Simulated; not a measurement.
Vertical singlet–triplet gap (eV) of eight boron compounds: PBE beside CAM-B3LYP, computed with an electronic-structure code for isolated molecules in the bases named; differences from unrounded values. The eight are the first of their class met in an unordered collection, after screening for sound electronic states; none was chosen by its value. Functionals give these values as differences of separate SCF runs (ΔSCF), EOM-CCSD as a root; each molecule has one DFT geometry for both levels.

```json
[
 {"molecule": "B(vinyl)(OH)2 (C2H5BO2), SMILES C=CB(O)O", "basis": "def2-SVPD", "CAM-B3LYP": "3.97", "PBE": "4.04", "difference": "0.07"},
 {"molecule": "BFH₂Se₂, SMILES [SeH]B(F)[SeH]", "basis": "def2-SVPD", "CAM-B3LYP": "4.87", "PBE": "4.41", "difference": "-0.45"},
 {"molecule": "B(CCH)(Me)2 (C4H7B), SMILES CB(C#C)C", "basis": "def2-SVPD", "CAM-B3LYP": "4.36", "PBE": "3.97", "difference": "-0.39"},
 {"molecule": "B(H)(F)2(HOMe) (CH5BF2O), SMILES CO.FBF (of its parts, which are bonded in the computed structure), neutral, multiplicity 1", "basis": "def2-SVPD", "CAM-B3LYP": "8.07", "PBE": "7.08", "difference": "-0.99"},
 {"molecule": "B(H)2(OH)(MeCN) (C₂H₆BNO), SMILES BO.CC#N (of its parts, which are bonded in the computed structure), neutral, multiplicity 1", "basis": "def2-SVPD", "CAM-B3LYP": "5.94", "PBE": "5.44", "difference": "-0.50"},
 {"molecule": "B(H)2(Me)(HOMe) (C2H9BO), SMILES CB.CO (of its parts, which are bonded in the computed structure), neutral, multiplicity 1", "basis": "def2-SVPD", "CAM-B3LYP": "6.92", "PBE": "6.10", "difference": "-0.82"},
 {"molecule": "CHBClNO2, SMILES C(=NB(O)Cl)=O", "basis": "def2-SVPD", "CAM-B3LYP": "6.13", "PBE": "5.63", "difference": "-0.50"},
 {"molecule": "B(H)(Br)(vinyl) (C2H4BBr), SMILES C=CBBr", "basis": "def2-SVPD", "CAM-B3LYP": "3.46", "PBE": "3.37", "difference": "-0.09"}
]
```

PBE lies below CAM-B3LYP in 7 and above it in 1 of the eight; the mean signed difference is -0.46 and the largest -0.99 eV.
